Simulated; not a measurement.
Abridged output of a molecular run:

```
Functional definition: HF
1655 factors; integrals over basis functions are off by at most 1.0e-3 eV
mean field evaluation 1: about -26329.9305 eV, gradient 2.3e1 eV
mean field evaluation 2: about -26330.2107 eV, gradient 2.3e1 eV
mean field evaluation 4: about -26332.3693 eV, gradient 3.9e0 eV
mean field evaluation 8: about -26332.4303 eV, gradient 2.4e-1 eV
mean field -26332.43070535 eV, -967.6989796589 hartree, gradient 5.2e-6 eV, S^2 0.000000; 0 other end points of the search recorded, 0 dependent functions left out
15 core orbitals not correlated: weight in the atoms' cores, before any rotation towards them, 1.000 or more for the frozen orbitals, at most 0.000 for the correlated occupied ones
reference -26332.43070535 eV, -967.6989796589 hartree; 18, 18 occupied and 230, 230 virtual orbitals, 1655 factors
second order -22.83755485 eV of doubles, -0.00000000 eV of singles
cycle   1  -23.38937262 eV  change   -5.5e-1 eV  update   1.1e-1
cycle   2  -24.06071997 eV  change   -6.7e-1 eV  update   3.3e-2
cycle   3  -24.14693785 eV  change   -8.6e-2 eV  update   1.5e-2
cycle   4  -24.13513628 eV  change    1.2e-2 eV  update   4.3e-3
cycle   5  -24.13379655 eV  change    1.3e-3 eV  update   1.9e-3
cycle   6  -24.13383627 eV  change   -4.0e-5 eV  update   5.6e-4
cycle   7  -24.13354086 eV  change    3.0e-4 eV  update   2.0e-4
cycle   8  -24.13353276 eV  change    8.1e-6 eV  update   6.7e-5
cycle   9  -24.13356416 eV  change   -3.1e-5 eV  update   2.6e-5
perturbative correction -0.90843912 eV, -0.0333845218 hartree
Total energy: -26357.47270863 eV, -968.6192563054 hartree
```

Its atoms:

Z-matrix (Å, degrees):
```
C
Si 1 1.880
S 1 1.813 2 111.5
H 1 1.093 2 109.1 3 116.2
H 1 1.092 2 112.0 3 -125.2
Sb 2 2.578 1 113.4 3 178.0
H 2 1.486 1 109.5 3 -60.3
H 2 1.490 1 108.6 3 57.9
H 3 1.343 1 97.2 2 -53.1
H 6 1.710 2 90.5 1 -44.9
H 6 1.710 2 90.5 1 46.5
```

(1) Which basis set was used?
A. cc-pV(D+d)Z
B. def2-TZVPP
C. def2-TZVPPD
D. def2-QZVPP

(2) Write the keys of the input that set method, charge and spin (a neutral closed shell needs none for the last two).

Results:

(1) B. It gives 263 functions.

(2) 
```yaml
correlation: {method: ccsd_t}
```

Wall-clock time of a run on this molecule (11 atoms): CCSD(T)/def2-TZVPP single point, 4.2 min. It ran on 4 threads of Arm Neoverse V1. The host was shared with other jobs. The program was a development build.
